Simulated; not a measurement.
Reactions of CH4BFO2, SMILES `COB(O)F`.

Gas-phase electronic energies from the program, PBE0-D4/def2-TZVP geometries. CBS: MP2 limit from def2 TZ/QZ plus the TZ coupled-cluster correction, frozen cores. This one scheme is used for every species. For Br, Ge outer-core shells are correlated without core-valence functions, which leaves a few kJ/mol of doubt a bond. Scalar relativity is left out up to krypton. Each species was taken in one conformer, which may not be the lowest.

```json
{"reaction": "`COB(O)F` + HCl → `COB(O)Cl` + H–F", "CCSD/CBS(def2) (kcal/mol)": "13.4", "CCSD(T)/CBS(def2) (kcal/mol)": "12.4"}
{"reaction": "`COB(O)F` + NH₃ → `COB(N)O` + H–F", "CCSD/CBS(def2) (kcal/mol)": "11.5", "CCSD(T)/CBS(def2) (kcal/mol)": "11.1"}
{"reaction": "`COB(O)F` + `CS[SiH2][GeH3]` → `CSB(O)F` + `CO[SiH2][GeH3]`", "CCSD/CBS(def2) (kcal/mol)": "10.0", "CCSD(T)/CBS(def2) (kcal/mol)": "10.0"}
{"reaction": "`COB(O)F` + `[NH2][AlH2]` → `OB(F)[NH][AlH2]` + CH₃OH", "CCSD/CBS(def2) (kcal/mol)": "7.0", "CCSD(T)/CBS(def2) (kcal/mol)": "7.0"}
{"reaction": "`COB(O)F` + `CS[SiH2]BO` → `OBB(O)F` + `CO[SiH2]SC`", "CCSD/CBS(def2) (kcal/mol)": "5.7", "CCSD(T)/CBS(def2) (kcal/mol)": "5.7"}
{"reaction": "`COB(O)F` + `BC#CC` → `BB(F)OC` + `CC#CO`", "CCSD/CBS(def2) (kcal/mol)": "76.5", "CCSD(T)/CBS(def2) (kcal/mol)": "76.5"}
{"reaction": "`COB(O)F` + `O=C[SiH2]Br` → `OB(F)[SiH2]Br` + `COC=O`", "CCSD/CBS(def2) (kcal/mol)": "18.7", "CCSD(T)/CBS(def2) (kcal/mol)": "17.5"}
{"reaction": "`COB(O)F` + `CN([SiH2]Cl)[SiH](O)F` → `COB(F)Cl` + `CN([SiH2]O)[SiH](O)F`", "CCSD/CBS(def2) (kcal/mol)": "11.1", "CCSD(T)/CBS(def2) (kcal/mol)": "10.7"}
{"reaction": "`COB(O)F` + `O[SiH2]N[SiH2]Cl` → `CN([SiH2]O)[SiH2]Cl` + `OB(O)F`", "CCSD/CBS(def2) (kcal/mol)": "-1.5", "CCSD(T)/CBS(def2) (kcal/mol)": "-2.1"}
{"reaction": "`COB(O)F` + `CC1=CO1` → `OB(F)C1=CO1` + `COC`", "CCSD/CBS(def2) (kcal/mol)": "35.6", "CCSD(T)/CBS(def2) (kcal/mol)": "35.1"}
```

Largest T1 diagnostic: 0.029, for `CC1=CO1`, so its coupled-cluster energy is less sure.

Wall-clock times of runs on species here (2 to 15 atoms): PBE0-D4/def2-TZVP relaxation (30 runs), 0.65 s to 2.4 min each on 2 to 4 threads, plus one NVIDIA H100 GPU for 5 of the runs; PBE0-D4/def2-TZVP vibrational analysis (24 runs), 1.2 s to 3 min each on 2 to 4 threads, plus one NVIDIA H100 GPU for one of the runs. They ran on various AMD EPYC, Arm Neoverse and Intel Xeon processors (where recorded). Some hosts and some GPUs were shared, and the program was a development build.
